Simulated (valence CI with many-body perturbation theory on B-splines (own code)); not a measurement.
Forbidden lines of Rn XXI

Computed by relativistic CI+MBPT: six valence electrons over a frozen Dirac-Fock core [Kr] 4d10 4f14, radial functions for each j: 9 s, 9 p, 8 d, 6 f, 3 g, 1 h, with the one-electron correlation potential Σ1, the two-electron term Σ2, the three-electron term Σ3, Breit, model QED; selected CI, second order for the rest, scaled by the run's own slope (own B-spline code, finite nucleus).

No measured spectrum was set against this ion. As an estimate, levels hold to about 250 cm⁻¹ or 0.2 % of their energy and the worst to 1 %, as in measured heavy ions of charge 2 to 7; those with d or f electrons hold less well. The list stops below the first excitations out of the core.

Lines 1 to 9 of 9 in falling wavelength, among levels below 85.628 eV, chosen from the decays that carry over 1 % of a level's rate. Wavelengths and rates use the calculated energies, so an error of 1000 cm⁻¹ moves a line at 269.5 nm by 2.7 % and its rate by three times that or more. Electric multipoles are in the length gauge, E1 and E2 with the static RPA response of the core. Weak lines are less certain than strong ones. Lines between different terms over intervals too small for the method are left out, as are lines whose strength nearly cancels.

Levels are named by their leading jj configuration (3d3/2^4 stands for four electrons in 3d with j = 3/2), which in mixed levels can hold well under half, so a name can repeat and another be missing.

| λ vac (nm) | Upper | Lower | Type | A (s⁻¹) | Branch % |
| --- | --- | --- | --- | --- | --- |
| 269.5 | (5s^2 5p1/2^2 5p3/2^2) J=0 | (5s^2 5p1/2^2 5p3/2^2) J=2 | E2 | 2.80e+00 | 100.0 |
| 35.32 | (5s^2 5p1/2 5p3/2^3) J=1 | (5s^2 5p1/2^2 5p3/2^2) J=0 | M1 | 1.51e+05 | 22.1 |
| 33.09 | (5s^2 5p1/2 5p3/2^3) J=2 | (5s^2 5p1/2^2 5p3/2^2) J=0 | E2 | 8.66e+03 | 2.3 |
| 31.22 | (5s^2 5p1/2 5p3/2^3) J=1 | (5s^2 5p1/2^2 5p3/2^2) J=2 | M1 | 5.02e+05 | 73.4 |
| 31.22 | (5s^2 5p1/2 5p3/2^3) J=1 | (5s^2 5p1/2^2 5p3/2^2) J=2 | E2 | 3.04e+04 | 4.5 |
| 29.76 | (5s^2 5p3/2^4) J=0 | (5s^2 5p1/2 5p3/2^3) J=2 | E2 | 1.58e+05 | 9.9 |
| 29.47 | (5s^2 5p1/2 5p3/2^3) J=2 | (5s^2 5p1/2^2 5p3/2^2) J=2 | M1 | 3.18e+05 | 84.3 |
| 29.47 | (5s^2 5p1/2 5p3/2^3) J=2 | (5s^2 5p1/2^2 5p3/2^2) J=2 | E2 | 5.06e+04 | 13.4 |
| 28.17 | (5s^2 5p3/2^4) J=0 | (5s^2 5p1/2 5p3/2^3) J=1 | M1 | 1.43e+06 | 89.8 |

Run time: the calculation behind this took 8 min (wall time) on one thread of Intel Xeon at 2.3 GHz. The host was shared, so the time is rough.
